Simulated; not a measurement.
The numbers below are computed, except where a source is named.
Problem. Numerical settings for the bohrium ion Bh13+, [Rn] 5f8. Code: a radial shooting solver on a logarithmic mesh with Libxc functionals. Model: scalar-relativistic Kohn-Sham, PBE, spin-polarised, spherical densities, point nucleus; open shells are filled with parallel spins first (spin-orbit coupling, left out, can overturn this in heavy ions). The defaults (mesh step 0.008 in ln r, mesh end at 40 bohr or more with all orbitals vanishing there, Anderson mixing 0.5 over 9 steps, residual threshold near 1e-9 with the energy settled to 1e-9 hartree or 1e-11 of itself, here a cap of 60 iterations) give E = -41516.213 hartree and 6p at -249.29 eV in 14 iterations. Run on one thread of a shared host, so times are rough (Intel(R) Xeon(R) Platinum 8559C): 0.35 s of CPU time, 0.35 s wall, 14 iterations on 2476 mesh points. One setting is changed at a time: mesh step in ln r 0.012; mesh step in ln r 0.03; mesh step in ln r 0.08; mesh end (bohr) 3; mesh end (bohr) 2; residual threshold 0.1; residual threshold 0.001; mixing 0.2; linear mixing, mixing 1; linear mixing, mixing 0.5; mixing history 20; iteration cap 2. Which runs fail to converge, and which converge to a wrong energy?

Solution. Not converged within the cap: mesh step in ln r 0.08; linear mixing, mixing 1; iteration cap 2. Settings that end as converged yet miss the energy by more than 1 mhartree: mesh end (bohr) 3 (+0.00366 hartree); mesh end (bohr) 2 (+1.16 hartree).
